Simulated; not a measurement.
`C=C[SiH2][SiH2]Cl` + HI → `C=C[SiH2]I` + `[SiH3]Cl` at 600 K and 1 bar (cleavage of the Si–Si bond).

Calculated with an electronic-structure code (gas phase, PBE0-D4/def2-TZVP geometries, no zero-point term in ΔE). CBS: MP2 limit from def2 TZ/QZ plus the TZ coupled-cluster correction, frozen cores. This one scheme is used for every species. def2 core potentials past Kr. For I outer-core shells are correlated without core-valence functions, which leaves a few kJ/mol of doubt a bond. One conformer a species, not always the lowest.

```tsv
species	CCSD(T)/CBS energy (Eh)	H − E (kJ/mol)	S (J/(mol·K))
`C=C[SiH2][SiH2]Cl`	-1118.27482	278.1	492.4
HI	-298.03592	31.6	227.0
`C=C[SiH2]I`	-665.64962	211.2	418.0
`[SiH3]Cl`	-750.69636	99.4	294.6
```

H − E and S are ideal-gas, rigid-rotor, harmonic terms from PBE0-D4/def2-TZVP, for one conformer and one mirror image of each species. 1 Eh = 2625.50 kJ/mol, R = 8.31446 J/(mol·K).

Q: By hand: ΔE, ΔH, ΔS and ΔG.

A: ΔE = (-665.64962) + (-750.69636) − (-1118.27482) − (-298.03592) = -0.03524 Eh = -92.5 kJ/mol. Δ(H − E) = 211.2 + 99.4 − 278.1 − 31.6 = 0.9, so ΔH = -91.6 kJ/mol. ΔS = 418.0 + 294.6 − 492.4 − 227.0 = -6.8 J/(mol·K). ΔG = -91.6 − 600 × (-6.8)/1000 = -87.5 kJ/mol.

Q: By hand: the equilibrium constant, and the temperature at which ΔG would vanish if ΔH and ΔS stayed fixed.

A: log₁₀ K = −ΔG/(RT ln 10) = 7.6. ΔG = 0 at ΔH/ΔS = 13471 K, far beyond where these terms or the molecules hold.

The number of gas molecules stays the same, so ΔS is small and ΔH decides. A doubt of 5 kJ/mol in ΔE shifts log₁₀ K by 0.4 here. Other conformers and mirror images would add mixing entropy, several J/(mol·K) or more a flexible species. Modes under 60 cm⁻¹, often nearly free rotors, make the harmonic entropy too high. These are equilibria of isolated gas molecules and say nothing of rates. Largest T1 diagnostic: 0.011 (customary marks: 0.02 for closed shells, 0.045 for open ones).

Wall times of runs on species here (2 to 12 atoms): PBE0-D4/def2-TZVP relaxation (4 runs), 2 to 55 s each; PBE0-D4/def2-TZVP vibrational analysis (4 runs), 3.6 s to 3.5 min each. They ran on 2 to 4 threads of Arm Neoverse V1 (where recorded). Some hosts were shared with other jobs. The program was a development build.
